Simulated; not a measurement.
The gold ion Au2+, configuration [Xe] 4f14 5d9 (the NIST ground configuration).

Method: Dirac Kohn-Sham, LDA (Slater exchange, Perdew-Zunger correlation), spin-unpolarised, spherical densities, point nucleus; open shells are shared between the two j in proportion to 2j + 1; computed with a radial shooting solver on a logarithmic mesh with Libxc functionals.

Energy parts (Ry):
total: -38072.7884
kinetic: 43745.7460
electron-nucleus: -95812.1953
Hartree: 14702.0062
exchange-correlation: -708.3453

Orbitals (lengths in bohr, moments of r in powers of bohr):
| orbital | occ. | eigenvalue (Ry) | <1/r> | <r> | <r^4> |
|---|---|---|---|---|---|
| 1s1/2 | 2 | -5924.996 | 95.76 | 0.01687 | 4.253e-07 |
| 2s1/2 | 2 | -1045.981 | 23.53 | 0.07048 | 0.00006196 |
| 2p1/2 | 2 | -1003.282 | 23.48 | 0.05800 | 0.00003681 |
| 2p3/2 | 4 | -868.4889 | 19.13 | 0.06655 | 0.00005703 |
| 3s1/2 | 2 | -248.0496 | 8.632 | 0.1834 | 0.002256 |
| 3p1/2 | 2 | -228.8340 | 8.546 | 0.1737 | 0.001967 |
| 3p3/2 | 4 | -199.0957 | 7.411 | 0.1894 | 0.002716 |
| 3d3/2 | 4 | -167.1264 | 7.312 | 0.1649 | 0.001801 |
| 3d5/2 | 6 | -160.7308 | 7.054 | 0.1697 | 0.001984 |
| 4s1/2 | 2 | -55.04029 | 3.655 | 0.4071 | 0.05079 |
| 4p1/2 | 2 | -46.85120 | 3.546 | 0.4095 | 0.05420 |
| 4p3/2 | 4 | -39.70101 | 3.150 | 0.4438 | 0.07435 |
| 4d3/2 | 4 | -26.28776 | 2.948 | 0.4521 | 0.08895 |
| 4d5/2 | 6 | -24.95630 | 2.856 | 0.4634 | 0.09790 |
| 4f5/2 | 6 | -7.73423 | 2.481 | 0.4952 | 0.1816 |
| 4f7/2 | 8 | -7.45374 | 2.446 | 0.5022 | 0.1926 |
| 5s1/2 | 2 | -9.56647 | 1.483 | 0.9257 | 1.346 |
| 5p1/2 | 2 | -6.89646 | 1.357 | 0.9997 | 1.922 |
| 5p3/2 | 4 | -5.66318 | 1.211 | 1.098 | 2.820 |
| 5d3/2 | 3.6 | -2.10672 | 0.8948 | 1.468 | 11.17 |
| 5d5/2 | 5.4 | -1.98041 | 0.8601 | 1.522 | 13.00 |
| 6s1/2 | 0 | -1.70281 | 0.5280 | 2.413 | 62.96 |
| 6p1/2 | 0 | -1.18031 | 0.4398 | 2.866 | 129.1 |
| 6p3/2 | 0 | -1.05672 | 0.4014 | 3.123 | 179.9 |

The highest occupied level is 5d5/2 at -26.945 eV. For comparison, the ionisation energy in NIST's Atomic Spectra Database is 30 eV (theoretical). In exact Kohn-Sham theory the highest level is minus the ionisation energy, but local and semilocal functionals leave it too shallow, through self-interaction and a potential that decays too fast; potentials with the right tail come closer. Summed over all electrons, <r^2> = 42.36 bohr^2, which gives a Langevin (diamagnetic) susceptibility term of -33.6 x 10^-6 cm^3/mol.

Beside tabulated values, note that spin-unpolarised runs miss the spin-polarisation part of the exchange energy of open shells.

Timing: the run behind this took 0.16 s of wall time on one thread (processor not recorded).
